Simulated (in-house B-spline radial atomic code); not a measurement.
BSE on G0W0@HF excitations of neutral oganesson

Method: BSE on G0W0@HF. Computed with an all-electron radial atomic-structure program (B-spline basis): linear response of the closed shell [Rn] 5f14 6d10 7s2 7p6 with a statically screened interaction on G0W0 levels; scalar-relativistic (spin-free one-electron X2C), finite nucleus, no spin-orbit coupling, no double excitations, S, P, D and F terms only; shells from n = 5 respond. Only terms of natural parity with L up to 3 were computed.

Spin-orbit coupling is strong here, so these LS terms don't match observed levels.

Only levels near the gap carry their own quasi-particle shift, so the BSE energies are approximate.

Command:
```bash
python run_td.py task.json out
```
Settings (radii: box in bohr, nucleus in fm):
```
Z                        118
electrons                118
configuration            [Rn] 5f14 6d10 7s2 7p6
hamiltonian              x2c
method                   bse
box_radius               75
rms_radius               6.13519
intervals                75
```

Run time, properties included: 100 s on 1 thread of Arm Neoverse N1 (shared host).

The lowest states, in the order of their Tamm-Dancoff energies; the method's threshold (minus the highest G0W0 level) is 11.344 eV. Labels give the largest channel, * marks a mixed state, and oscillator strengths are full-response dipole values. Energies in eV:

```tsv
state	full response	Tamm-Dancoff	oscillator strength
7p → 8s 3P	?	?	-
7p → 8s 1P	7.594	7.612	0.59
7p → 8p 3S	8.957	8.964	-
7p → 8p 3D	9.153	9.157	-
7p → 8p 1D	9.224	9.226	-
7p → 7d 3P	?	?	-
7p → 8p 1S	9.399	9.424	-
7p → 7d 3F	9.502	9.511	-
7p → 7d 1F	9.653	9.655	-
```

**Question.** Where does 7p → 7d 3P lie?

**Answer.** At 9.398 eV in full response, 9.410 eV in Tamm-Dancoff.

**Question.** Where does 7p → 8s 3P lie?

**Answer.** At 7.079 eV in full response, 7.105 eV in Tamm-Dancoff.

**Question.** How large is the singlet-triplet splitting of 7p → 8s (P terms) in Tamm-Dancoff?

**Answer.** 0.508 eV, from the unrounded values.

**Question.** What polarisabilities and dispersion coefficient does the method give?

**Answer.** Dipole 38.71 bohr³, quadrupole 339.6 bohr⁵, C6 558.2 hartree·bohr⁶ for two such species. Recommended dipole value: 58 ± 6 bohr³ (Schwerdtfeger and Nagle, table of static dipole polarizabilities (2023 update)), which includes relativity and correlation.
